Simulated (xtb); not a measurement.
Relaxation of GeH6Si2 (drawn as [SiH2]=[SiH][GeH3]). Method: GFN2-xTB as run in xtb.

```bash
xtb start.xyz --gfn 2 --chrg 0 --uhf 0 --ohess vtight --cycles 600 --iterations 500
```

```xyz
9

Si     0.378502     0.809343     0.191981
Si    -0.270560     1.157853    -1.696373
Ge     0.017435    -1.255387     1.169631
H      1.076946     1.866348     0.938129
H     -0.043122     2.469046    -2.321881
H     -0.968518     0.097554    -2.438595
H      0.708385    -2.352853     0.320868
H     -1.506077    -1.533662     1.233137
H      0.606915    -1.258224     2.603129
```

Output:

```
   -------------------------------------------------
          |                Calculation Setup                |
           -------------------------------------------------

          program call               : xtb start.xyz --gfn 2 --chrg 0 --uhf 0 --ohess vtight --cycles 600 --iterations 500
          coordinate file            : start.xyz


           -------------------------------------------------
          |                 G F N 2 - x T B                 |
           -------------------------------------------------

        Reference                      10.1021/acs.jctc.8b01176
      * Hamiltonian:
        H0-scaling (s, p, d)           1.850000    2.230000    2.230000
        zeta-weighting                 0.500000
      * Dispersion:
        s8                             2.700000
        a1                             0.520000
        a2                             5.000000
        s9                             5.000000
      * Repulsion:
        kExp                           1.500000    1.000000
        rExp                           1.000000
      * Coulomb:
        alpha                          2.000000
        third order                    shell-resolved
        anisotropic                    true
        a3                             3.000000
        a5                             4.000000
        cn-shift                       1.200000
        cn-exp                         4.000000
        max-rad                        5.000000


          ...................................................
          :                      SETUP                      :
          :.................................................:
          :  # basis functions                  36          :
          :  # atomic orbitals                  33          :
          :  # shells                           15          :
          :  # electrons                        18          :
          :  max. iterations                   500          :
          :  Hamiltonian                  GFN2-xTB          :
          :  restarted?                      false          :
          :  GBSA solvation                  false          :
          :  PC potential                    false          :
          :  electronic temp.          300.0000000     K    :
          :  accuracy                    1.0000000          :
          :  -> integral cutoff          0.2500000E+02      :
          :  -> integral neglect         0.1000000E-07      :
          :  -> SCF convergence          0.1000000E-05 Eh   :
          :  -> wf. convergence          0.1000000E-03 e    :
          :  Broyden damping             0.4000000          :
          :  net charge                          0          :
          :  unpaired electrons                  0          :
          ...................................................

 iter      E             dE          RMSdq      gap      omega  full diag
   1     -8.3751960 -0.837520E+01  0.685E+00    1.68       0.0  T
   2     -8.4104907 -0.352947E-01  0.504E+00    1.73       1.0  T
   3     -8.4299743 -0.194836E-01  0.293E+00    1.71       1.0  T
   4     -8.4211203  0.885399E-02  0.239E+00    1.73       1.0  T
   5     -8.4273460 -0.622569E-02  0.141E+00    1.74       1.0  T
   6     -8.4330352 -0.568918E-02  0.747E-01    1.71       1.0  T
   7     -8.4333668 -0.331551E-03  0.283E-01    1.72       1.0  T
   8     -8.4334468 -0.800428E-04  0.151E-01    1.72       1.0  T
   9     -8.4334602 -0.133672E-04  0.777E-02    1.72       1.0  T
  10     -8.4334648 -0.465626E-05  0.245E-02    1.72       1.4  T
  11     -8.4334653 -0.437787E-06  0.126E-02    1.72       2.7  T
  12     -8.4334655 -0.217716E-06  0.299E-03    1.72      11.1  T
  13     -8.4334655 -0.792420E-08  0.833E-04    1.72      40.0  T
  14     -8.4334655 -0.740421E-10  0.363E-04    1.72      91.7  T

   *** convergence criteria satisfied after 14 iterations ***

         #    Occupation            Energy/Eh            Energy/eV
      -------------------------------------------------------------
         1        2.0000           -0.7445775             -20.2610
       ...           ...                  ...                  ...
         3        2.0000           -0.5608207             -15.2607
         4        2.0000           -0.4332706             -11.7899
         5        2.0000           -0.4331416             -11.7864
         6        2.0000           -0.4307965             -11.7226
         7        2.0000           -0.4039870             -10.9930
         8        2.0000           -0.3685625             -10.0291
         9        2.0000           -0.3010041              -8.1907 (HOMO)
        10                         -0.2378544              -6.4723 (LUMO)
        11                         -0.1982373              -5.3943
        12                         -0.1864890              -5.0746
        13                         -0.1786945              -4.8625
        14                         -0.1532977              -4.1714
[...]
                             1 Si   0.802     2 Si   0.182
     4   1 H    0.982 --     1 Si   0.867
     5   1 H    0.995 --     2 Si   0.907
     6   1 H    0.986 --     2 Si   0.919
     7   1 H    0.986 --     3 Ge   0.881
     8   1 H    0.993 --     3 Ge   0.858
     9   1 H    0.990 --     3 Ge   0.880
 ---------------------------------------------------------------------------

Topologies differ in total number of bonds
Writing topology from bond orders to xtbtopo.mol

molecular dipole:
                 x           y           z       tot (Debye)
 q only:        0.401       1.210      -1.023
   full:        0.006       0.953      -0.907       3.345
molecular quadrupole (traceless):
                xx          xy          yy          xz          yz          zz
 q only:        3.979       0.183      -1.869      -0.919       0.328      -2.109
  q+dip:        1.455      -1.609      -2.502       0.378      -0.461       1.047
   full:        0.800      -0.049      -0.966      -0.676       0.119       0.165

           -------------------------------------------------
          |                Geometry Summary                 |
           -------------------------------------------------

      molecular mass/u    :      134.8461921
   center of mass at/Å    :        0.2072878      -0.2191712       0.2950420
  moments of inertia/u·Å² :        0.5887523E+02   0.3145820E+03   0.3600726E+03
rotational constants/cm⁻¹ :        0.2863281E+00   0.5358740E-01   0.4681732E-01

 * 8 selected distances

     #   Z          #   Z                                           value/Å
     1  14 Si       2  14 Si                                      2.2478868
     1  14 Si       3  32 Ge                                      2.3716466 (max)
     1  14 Si       4   1 H                                       1.4998630
     2  14 Si       5   1 H                                       1.4822454
     2  14 Si       6   1 H                                       1.4739053 (min)
Molecule has no symmetry elements
It seems to be the C1 point group
     3  32 Ge       7   1 H                                       1.5133910
     3  32 Ge       8   1 H                                       1.5160576
     3  32 Ge       9   1 H                                       1.5121230

 * 4 distinct bonds (by element types)

   Z      Z             #   av. dist./Å        max./Å        min./Å
   1 H   14 Si          3     1.4853379     1.4998630     1.4739053
  14 Si  14 Si          1     2.2478868     2.2478868     2.2478868
   1 H   32 Ge          3     1.5138572     1.5160576     1.5121230
  14 Si  32 Ge          1     2.3716466     2.3716466     2.3716466

           -------------------------------------------------
          |               Frequency Printout                |
           -------------------------------------------------
 projected vibrational frequencies (cm⁻¹)
eigval :       -0.00    -0.00    -0.00     0.00     0.00     0.00
eigval :      -41.83    63.59   129.69   277.25   299.20   326.01
eigval :      326.81   442.97   531.81   549.10   640.74   834.30
eigval :      901.95   904.78   936.07  1802.84  1902.16  1920.68
eigval :     1934.98  2078.04  2168.66
 reduced masses (amu)
   1: 59.88   2: 31.64   3: 54.53   4: 43.49   5: 29.77   6: 35.37   7: 23.84   8:  3.45
   9: 10.95  10:  7.47  11:  4.33  12: 13.47  13: 25.04  14:  8.14  15:  8.15  16: 20.96
  17:  3.37  18:  3.62  19:  1.68  20:  1.56  21:  2.64  22:  1.52  23:  2.00  24:  1.89
  25:  2.00  26:  2.01  27:  1.76
 IR intensities (km·mol⁻¹)
   1:  0.29   2:  1.16   3:  0.24   4:  0.28   5:  0.58   6:  0.34   7:  8.38   8:  0.81
   9: 13.34  10: 17.30  11: 46.43  12: 53.34  13: 12.02  14: 22.45  15: 25.31  16:  6.94
  17:238.82  18:******  19:132.55  20:122.95  21:376.79  22:340.63  23:437.07  24:160.07
  25:905.32  26:504.60  27:315.22
 Raman intensities (Ä⁴*amu⁻¹)
   1:  0.00   2:  0.00   3:  0.00   4:  0.00   5:  0.00   6:  0.00   7:  0.00   8:  0.00
   9:  0.00  10:  0.00  11:  0.00  12:  0.00  13:  0.00  14:  0.00  15:  0.00  16:  0.00
  17:  0.00  18:  0.00  19:  0.00  20:  0.00  21:  0.00  22:  0.00  23:  0.00  24:  0.00
  25:  0.00  26:  0.00  27:  0.00
 output can be read by thermo (or use thermo option).
 writing <g98.out> molden fake output.
 recommended (thermochemical) frequency scaling factor: 1.0
           -------------------------------------------------
          |             Thermodynamic Functions             |
           -------------------------------------------------

c1  symmetry found (for desy threshold:  0.10E+00) used in thermo

          ...................................................
          :                      SETUP                      :
          :.................................................:
          :  # frequencies                          20      :
          :  # imaginary freq.                       1      :
          :  linear?                             false      :
          :  only rotor calc.                    false      :
          :  symmetry                               c1      :
          :  rotational number                       1      :
          :  scaling factor                  1.0000000      :
          :  rotor cutoff                   50.0000000 cm⁻¹ :
          :  imag. cutoff                  -20.0000000 cm⁻¹ :
          :.................................................:

    mode    ω/cm⁻¹     T·S(HO)/kcal·mol⁻¹    T·S(FR)/kcal·mol⁻¹   T·S(vib)
   ------------------------------------------------------------------------
       1     63.59    -1.29474 ( 72.35%)    -0.98501 ( 27.65%)    -1.20909
       2    129.69    -0.87972 ( 97.84%)    -0.77403 (  2.16%)    -0.87743
       3    277.25    -0.46231 ( 99.89%)    -0.54905 (  0.11%)    -0.46240
       4    299.20    -0.42378 ( 99.92%)    -0.52648 (  0.08%)    -0.42386
   ------------------------------------------------------------------------

   temp. (K)  partition function   enthalpy   heat capacity  entropy
                                   cal/mol     cal/K/mol   cal/K/mol   J/K/mol
 298.15  VIB   33.6                 2611.046     17.012     15.447
         ROT  0.197E+06              888.752      2.981     27.210
         INT  0.662E+07             3499.798     19.993     42.657
         TR   0.152E+28             1481.254      4.968     40.591
         TOT                        4981.0520    24.9609    83.2479   348.3092

       T/K    H(0)-H(T)+PV         H(T)/Eh          T*S/Eh         G(T)/Eh
   ------------------------------------------------------------------------
    298.15    0.793781E-02    0.511583E-01    0.395538E-01    0.116046E-01
   ------------------------------------------------------------------------

         :::::::::::::::::::::::::::::::::::::::::::::::::::::
         ::                  THERMODYNAMIC                  ::
         :::::::::::::::::::::::::::::::::::::::::::::::::::::
         :: total free energy          -8.355883666549 Eh   ::
         ::.................................................::
         :: total energy               -8.367488255856 Eh   ::
         :: zero point energy           0.043220536022 Eh   ::
         :: G(RRHO) w/o ZPVE           -0.031615946715 Eh   ::
         :: G(RRHO) contrib.            0.011604589307 Eh   ::
         :::::::::::::::::::::::::::::::::::::::::::::::::::::
imag cut-off (cm-1) :    5.00
 found            1  significant imaginary frequency
 writing imag mode distorted coords to xtbhess.xyz
 for further optimization.

optimized geometry written to: xtbopt.xyz


           -------------------------------------------------
          | TOTAL ENERGY               -8.367488255856 Eh   |
          | TOTAL ENTHALPY             -8.316329908286 Eh   |
          | TOTAL FREE ENERGY          -8.355883666549 Eh   |
          | GRADIENT NORM               0.000502915311 Eh/α |
          | HOMO-LUMO GAP               1.400298711421 eV   |
           -------------------------------------------------
```

xtb reports convergence, with a final gradient norm of 0.00050 Eh/bohr, but one frequency is imaginary (42i cm⁻¹), so the final structure is not confirmed as a minimum.
